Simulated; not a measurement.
All-electron atom: Nd14+ in [Kr] 4d10. Calculated with a radial shooting solver on a logarithmic mesh with Libxc functionals: scalar-relativistic Kohn-Sham, LB94 model potential, spin-polarised, spherical densities, finite nucleus; Fermi nuclear charge, rms radius 4.9123 fm.

Unscreened Slater integrals over Kohn-Sham orbitals (cm^-1). They are taken over the spin-up orbitals. Empty in this configuration: 5s.

integral    value
F0(4d,4d)  294990
F2(4d,4d)  151050
F4(4d,4d)  101620
F0(4d,4p)  303900
F2(4d,4p)  156810
G1(4d,4p)  199000
G3(4d,4p)  125160
F0(4d,4s)  310690
G2(4d,4s)  155080
F0(4d,3d)  386420
F2(4d,3d)   97286
F4(4d,3d)   46278
G0(4d,3d)   30706
G2(4d,3d)   37565
G4(4d,3d)   29172
F0(4d,5s)  199300
G2(4d,5s)   24894
F0(4p,4p)  314100
F2(4p,4p)  165150
F0(4p,4s)  321570
G1(4p,4s)  219050
F0(4p,3d)  403130
F2(4p,3d)  104260
G1(4p,3d)   32969
G3(4p,3d)   32770
F0(4p,5s)  201760
G1(4p,5s)   19430
F0(4s,4s)  329780
F0(4s,3d)  418440
G2(4s,3d)   35342
F0(4s,5s)  203560
G0(4s,5s)   13918
F0(3d,3d)  826630
F2(3d,3d)  417850
F4(3d,3d)  267990
F0(3d,5s)  226790
G2(3d,5s)  9074.8
F0(5s,5s)  167190

The run behind this needed 7.2 s (wall time) on one thread (processor not recorded).
